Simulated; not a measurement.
Reaction (ligand exchange at a Ge–C bond): `N=C[CH2][GeH3]` + `BO` → `B[O][GeH3]` + `CC=N`

Gas-phase electronic energies from the program, PBE0-D4/def2-TZVP geometries. CCSD(T)/CBS adds triple-zeta CCSD(T) − MP2 to the extrapolated MP2 energy (def2 sets, frozen cores). This one scheme is used for every species. Functionals use def2-TZVPP. HSE06 is defined as in plane-wave codes. For Ge outer-core shells are correlated without core-valence functions, which leaves a few kJ/mol of doubt a bond. Scalar relativity is left out up to krypton. One conformer a species, not always the lowest.

| level | ΔE (kJ/mol) | difference from CCSD(T)/CBS |
| --- | --- | --- |
| r2SCAN-D4 | -35.6 | -2.5 |
| B97M-V | -43.0 | -9.9 |
| r2SCAN0-D4 | -35.3 | -2.2 |
| B2PLYP | -41.4 | -8.3 |
| r2SCAN | -36.3 | -3.2 |
| r2SCAN0 | -36.2 | -3.1 |
| HSE06 | -32.3 | 0.8 |
| SCS-MP2/def2-TZVPP | -40.7 | -7.6 |
| CCSD/def2-TZVPP | -38.4 | -5.3 |
| HF/CBS(def2) | -58.5 | -25.4 |
| CCSD(T)/CBS | -33.1 | 0 |

Largest T1 diagnostic among the species: 0.014.

In def2-TZVPP, CCSD(T) changes the Hartree–Fock value by +20.2 kJ/mol (the triples alone add +2.1 kJ/mol) and MP2 changes it by +22.5 kJ/mol. Leaving LDA and LC-ωPBE aside and taking each functional with its dispersion term where it has one, the values, not all of them listed here, spread over 14.9 kJ/mol, from BHLYP-D4 to revPBE-D4. LDA lies +5.4 kJ/mol from PBE without D4. From BLYP to BHLYP (50 % exact exchange), in def2-TZVPP and without D4, ΔE moves by −4.2 kJ/mol.

CCSD(T)/CBS has its own doubt, a few kJ/mol and more with outer-core shells, so smaller differences from it don't rank the levels.

Wall times of runs on species here (5 to 11 atoms): revPBE-D4/def2-TZVPP single point (4 runs), 0.55 to 2.3 s each; PBE0-D4/def2-TZVPP single point (4 runs), 0.65 to 3.3 s each; B97M-V/def2-TZVPP single point (4 runs), 2.5 to 11 s each; PBE0-D4/def2-TZVP vibrational analysis (4 runs), 13 s to 2.6 min each. They ran on 2 to 4 threads of Arm Neoverse V1 (where recorded). Some hosts were shared, and the program was a development build.
